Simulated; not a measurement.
Lr2+, 101 electrons, occupied as [Rn] 5f14 7s1 (the NIST ground configuration).

All-electron calculation, non-relativistic Kohn-Sham, PBE, spin-polarised, spherical densities, point nucleus; open shells are filled with parallel spins first (spin-orbit coupling, left out, can overturn this in heavy ions); relativity is left out, which matters for an element this heavy. Program: a radial shooting solver on a logarithmic mesh with Libxc functionals.

Energy parts (hartree):
total: -33562.3158
kinetic: 33556.3157
electron-nucleus: -79600.2135
Hartree: 13006.1414
exchange-correlation: -524.5594

Orbitals (lengths in bohr, moments of r in powers of bohr; r(max) is where P^2 peaks):
orbital  occ.  eigenvalue (hartree)   <1/r>    r(max)
1s up       1             -4668.078   102.4  0.009745
1s down     1             -4668.078   102.4  0.009745
2s up       1             -828.6174   24.41   0.05256
2s down     1             -828.6173   24.41   0.05256
2p up       3             -804.7891   24.46   0.04062
2p down     3             -804.7890   24.46   0.04062
3s up       1             -216.8340   9.710    0.1410
3s down     1             -216.8339   9.710    0.1410
3p up       3             -204.8762   9.683    0.1318
3p down     3             -204.8760   9.683    0.1318
3d up       5             -182.5286   9.648    0.1022
3d down     5             -182.5284   9.648    0.1022
4s up       1             -58.16243   4.500    0.3031
4s down     1             -58.16218   4.500    0.3031
4p up       3             -52.41615   4.430    0.2989
4p down     3             -52.41590   4.430    0.2989
4d up       5             -41.64114   4.297    0.2850
4d down     5             -41.64090   4.297    0.2850
4f up       7             -26.53104   4.099    0.2365
4f down     7             -26.53083   4.099    0.2365
5s up       1             -13.21154   2.159    0.6052
5s down     1             -13.21115   2.159    0.6052
5p up       3             -10.82559   2.071    0.6182
5p down     3             -10.82516   2.072    0.6182
5d up       5              -6.56203   1.876    0.6485
5d down     5              -6.56145   1.876    0.6485
6s up       1              -2.23541  0.8960     1.298
6s down     1              -2.23172  0.8971     1.298
6p up       3              -1.57390  0.7939     1.416
6p down     3              -1.56827  0.7963     1.415
5f up       7              -1.43109   1.427    0.7354
5f down     7              -1.42972   1.428    0.7353
7s up       1              -0.57399  0.3520     3.218
7s down     0              -0.53651  0.3614     3.164

The highest occupied level is 7s up at -15.619 eV. Virial ratio -V/T = 2.00018.

Time and hardware: the run behind this needed 0.29 s of wall time on one thread (processor not recorded).
